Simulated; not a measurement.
Species: Db. Configuration: [Rn] 5f12 6d5 7s1 7p1 (not the ground configuration). Calculated with a radial shooting solver on a logarithmic mesh with Libxc functionals: scalar-relativistic Kohn-Sham, r2SCAN, spin-unpolarised, spherical densities, finite nucleus; meta-GGA in the generalised Kohn-Sham scheme; Fermi nuclear charge, rms radius 5.96 fm (estimated from 0.836 A^(1/3) + 0.57 fm).

Unscreened Slater integrals over Kohn-Sham orbitals (eV).

F0(7p,7p): 5.2471
F2(7p,7p): 2.7557
F0(7p,6d): 6.5371
F2(7p,6d): 2.1542
G1(7p,6d): 1.2894
G3(7p,6d): 0.92571
F0(7p,7s): 6.2350
G1(7p,7s): 2.9822
F0(7p,5f): 6.9576
F2(7p,5f): 0.76381
G2(7p,5f): 0.16777
G4(7p,5f): 0.14998
F0(6d,6d): 11.448
F2(6d,6d): 5.9206
F4(6d,6d): 3.8987
F0(6d,7s): 9.4341
G2(6d,7s): 3.4426
F0(6d,5f): 14.609
F2(6d,5f): 4.1814
F4(6d,5f): 2.0700
G1(6d,5f): 1.6403
G3(6d,5f): 1.3800
G5(6d,5f): 1.0855
F0(7s,7s): 8.4118
F0(7s,5f): 10.808
G3(7s,5f): 0.46147
F0(5f,5f): 28.546
F2(5f,5f): 14.424
F4(5f,5f): 9.5454
F6(5f,5f): 7.0623

Derived for the open shells (J is the average intra-shell exchange parameter used in DFT+U). 5f: F4/F2 = 0.662, F6/F2 = 0.490, J = (286 F2 + 195 F4 + 250 F6)/6435 = 1.205 eV. 6d: Racah B = F2/49 - 5 F4/441 = 0.07663 eV, C = 35 F4/441 = 0.3094 eV, C/B = 4.04, F4/F2 = 0.658, J = (F2 + F4)/14 = 0.7014 eV. 7p: J = F2/5 = 0.5511 eV.

Run time: the calculation behind this took 0.14 s of wall time on one thread (processor not recorded).
